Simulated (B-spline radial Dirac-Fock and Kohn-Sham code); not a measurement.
## Photoabsorption cross section of Rf⁴⁺ by shell

System: Rf⁴⁺ in the configuration [Rn] 5f14 (predicted ground configuration).

Input file task.json (cfg lists n, l and occupation; rrms is the nuclear radius in fm):

```json
{"items": [{
  "Z": 104,
  "q": 4,
  "cfg": [[1, 0, 2], [2, 0, 2], [2, 1, 6], [3, 0, 2], [3, 1, 6], [3, 2, 10], [4, 0, 2], [4, 1, 6], [4, 2, 10], [4, 3, 14], [5, 0, 2], [5, 1, 6], [5, 2, 10], [5, 3, 14], [6, 0, 2], [6, 1, 6]],
  "A": 267,
  "rrms": 5.9532,
  "do": ["binding", "quiet", "photo"],
  "hv": [33.1, 47.7, 65.6, 74.2, 83.6, 86.3, 103.0, 112.0, 134.0, 418.0, 426.0, 427.0, 449.0, 2110.0, 2190.0, 2440.0, 6710.0, 9890.0, 10300.0, 20300.0, 34100.0, 60000.0, 86500.0, 118000.0]
}]}
```

Run with: `python xray_run.py task.json out`

The computed values come from an atomic code on a B-spline grid: a relativistic central-field model (Hartree-Slater potential of the initial state, Latter tail, multipole expansion of the photon field, Dirac-Fock thresholds).

Computed thresholds (eV): K 156846.1, L1 31023.4, L2 30019.2, L3 22917.9, M1 8238.4, M2 7777.5, M3 6077.4, M4 5374.8, M5 5062.1, N1 2315.6, N2 2098.8, N3 1625.6, N4 1288.5, N5 1206.5, N6 761.5, N7 738.9, O1 592.5, O2 499.5, O3 375.2, O4 238.4, O5 219.9, O6 64.12, O7 61.22, P1 127.0, P2 95.22, P3 72.73.

```
photon energy (eV)  total (b)  K (%)  L (%)  M (%)  N (%)  O (%)  P (%)
              65.6  1.202e+07      –      –      –      –  100.0      –
              74.2  1.752e+07      –      –      –      –   94.4    5.6
              83.6  2.176e+07      –      –      –      –   96.9    3.1
              86.3  2.275e+07      –      –      –      –   97.3    2.7
               103  2.637e+07      –      –      –      –   95.4    4.6
               112  2.502e+07      –      –      –      –   96.2    3.8
               134  1.787e+07      –      –      –      –   96.0    4.0
               418     969100      –      –      –      –   92.4    7.6
               426     975200      –      –      –      –   92.7    7.3
               427     975900      –      –      –      –   92.7    7.3
               449     989300      –      –      –      –   93.3    6.7
              2110  1.084e+06      –      –      –   83.8   15.6    0.7
              2190  1.000e+06      –      –      –   83.6   15.7    0.7
              2440     804700      –      –      –   83.6   15.7    0.7
              6710     268400      –      –   71.4   23.0    5.2    0.4
              9890     111500      –      –   73.6   21.0    5.0    0.5
             10300     100700      –      –   73.6   20.9    5.0    0.5
             20300      18120      –      –   73.4   20.7    5.3    0.7
             34100      17670      –   73.1   19.7    5.6    1.5    0.2
             60000       4205      –   74.1   18.9    5.3    1.4    0.2
             86500       1621      –   74.4   18.7    5.3    1.4    0.2
            118000      717.0      –   74.5   18.6    5.2    1.4    0.3
```

Run: 8.8 s of CPU time on 1 thread of AMD EPYC 7R43 64-Core Processor (shared host), peak memory 0.50 GiB.
